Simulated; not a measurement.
Reactions of `CC(F)([SiH3])Br`.

Isolated molecules relaxed with PBE0-D4/def2-TZVP; ΔE leaves out vibrations. CCSD(T)/CBS adds triple-zeta CCSD(T) − MP2 to the extrapolated MP2 energy (def2 sets, frozen cores). This one scheme is used for every species. Functionals use def2-TZVPP. Triplets are unrestricted, without spin–orbit coupling. Elements past krypton have def2 core potentials. For Br, Cd outer-core shells are correlated without core-valence functions, which leaves a few kJ/mol of doubt a bond. Scalar relativity is left out up to krypton. Each species was taken in one conformer, which may not be the lowest.

```tsv
reaction	CCSD/CBS(def2) (kcal/mol)	PBE-D4 (kcal/mol)
`CC(F)([SiH3])Br` → `FC([SiH3])Br` + `[CH2]` (triplet)	106.4	110.4
`CC(F)([SiH3])Br` + `CNB[SiH3]` → `CN([SiH3])B[SiH3]` + `CC(F)Br`	-11.7	-9.3
`CC(F)([SiH3])Br` + `[BH2][AlH][SiH3]` → `[SiH3][BH][AlH][SiH3]` + `CC(F)Br`	-3.9	-6.5
`CC(F)([SiH3])Br` → `C[Si](C)(F)Br`	-107.7	-100.1
`CC(F)([SiH3])Br` + H₂ → `FC([SiH3])Br` + CH₄	-12.0	-10.9
`CC(F)([SiH3])Br` + `[OH][Cd][O][SiH3]` → `[SiH3][O][Cd][O][SiH3]` + `CC(F)Br`	-30.7	-25.5
`CC(F)([SiH3])Br` + `[OH][Cd][Br]` → `[SiH3][O][Cd][Br]` + `CC(F)Br`	-31.1	-25.6
`CC(F)([SiH3])Br` → `CC(F)Br` + `[SiH2]`	50.3	52.7
`CC(F)([SiH3])Br` → `CC[SiH](F)Br`	-91.9	-84.1
`CC(F)([SiH3])Br` + HCl → `FC([SiH3])(Cl)Br` + CH₄	10.1	6.4
```

Give the CCSD(T)/CBS values in the same order. (Best estimate.)

The calculation gave: 109.5, -11.4, -3.6, -106.4, -10.7, -29.4, -29.8, 51.9, -90.4, 9.4 kcal/mol.

Largest T1 diagnostic: 0.016, for `[OH][Cd][O][SiH3]`.

Wall times of runs on species here (2 to 15 atoms): PBE-D4/def2-TZVPP single point (19 runs), 0.1 to 5.5 s each on 2 to 4 threads, plus one NVIDIA H100 GPU for one of the runs; PBE0-D4/def2-TZVP vibrational analysis (12 runs), 0.15 s to 3.5 min each on 2 to 4 threads, plus one NVIDIA H100 GPU for one of the runs. They ran on various AMD EPYC and Arm Neoverse processors (where recorded). Some hosts and some GPUs were shared, and the program was a development build.
